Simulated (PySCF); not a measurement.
Isomers of C7H8FN side by side.

PySCF, CAM-B3LYP/def2-SVPD, density fitting, gas phase; each molecule at its own GFN2-xTB geometry, one conformer. Singlet excitations by full TDDFT with frozen cores and triplets by Tamm–Dancoff TDDFT. 

Torsions of the conformers computed, which needn't be the lowest (atom-mapped SMILES):
- `[NH2:1][CH2:2][c:3]1[cH:4][cH:5][c:6]([F:7])[cH:8][cH:9]1`: N1–C2–C3–C4 88°, H–N1–C2–C3 59°, H–N1–C2–C3 -59°
- `[NH2:1][CH2:2][c:3]1[cH:4][cH:5][cH:6][c:7]([F:8])[cH:9]1`: N1–C2–C3–C4 -88°, H–N1–C2–C3 -59°, H–N1–C2–C3 59°
- `[CH3:1][NH:2][c:3]1[cH:4][cH:5][c:6]([F:7])[cH:8][cH:9]1`: C1–N2–C3–C4 -16°
- `[NH2:1][CH2:2][c:3]1[cH:4][cH:5][cH:6][cH:7][c:8]1[F:9]`: N1–C2–C3–C4 -3°, H–N1–C2–C3 -60°, H–N1–C2–C3 61°

The conformers of `C#CC1=C(F)N(C)CC1` and `N#C/C=C1\CC[C@@H](F)C1` aren't listed.

Reference: `C#CC1=C(F)N(C)CC1`, with HOMO energy -6.74 eV, LUMO energy 0.90 eV, lowest singlet excitation 4.92 eV, lowest triplet excitation 3.22 eV and mean polarisability 94.8 au.

Changes against it:

```tsv
molecule	Δ electronic energy (kcal/mol)	Δ HOMO energy (eV)	Δ LUMO energy (eV)	Δ lowest singlet excitation (eV)	Δ lowest triplet excitation (eV)	Δ mean polarisability (au)
NCc1cccc(F)c1	-58.7	-1.53	-0.45	+0.48	+0.89	-6.6
CNc1ccc(F)cc1	-58.2	-0.20	-0.20	-0.32	+0.41	-4.3
NCc1ccccc1F	-58.9	-1.66	-0.27	+0.55	+0.92	-7.3
```

Rows whose labels were lost:

```csv
row,Δ electronic energy (kcal/mol),Δ HOMO energy (eV),Δ LUMO energy (eV),Δ lowest singlet excitation (eV),Δ lowest triplet excitation (eV),Δ mean polarisability (au)
P,-42.9,-2.25,-1.22,+1.04,+0.36,-9.9
Q,-58.3,-1.38,-0.49,+0.39,+0.88,-6.7
```

Task: Which row belongs to which of `NCc1ccc(F)cc1` and `N#C/C=C1\CC[C@@H](F)C1`?

Result: P = `N#C/C=C1\CC[C@@H](F)C1` and Q = `NCc1ccc(F)cc1`. P and Q are told apart most clearly by the electronic energy (-42.9 against -58.3 kcal/mol); Q comes close to the labelled row of `NCc1cccc(F)c1` in every column.

Run times: 6 timed runs behind this (TDDFT CAM-B3LYP/def2-SVPD; inputs of 17 atoms) took 46 s to 2.3 min of wall time each (median 65 s), on one thread of Arm Neoverse V1 (where recorded). Some hosts were shared, so the times are rough.
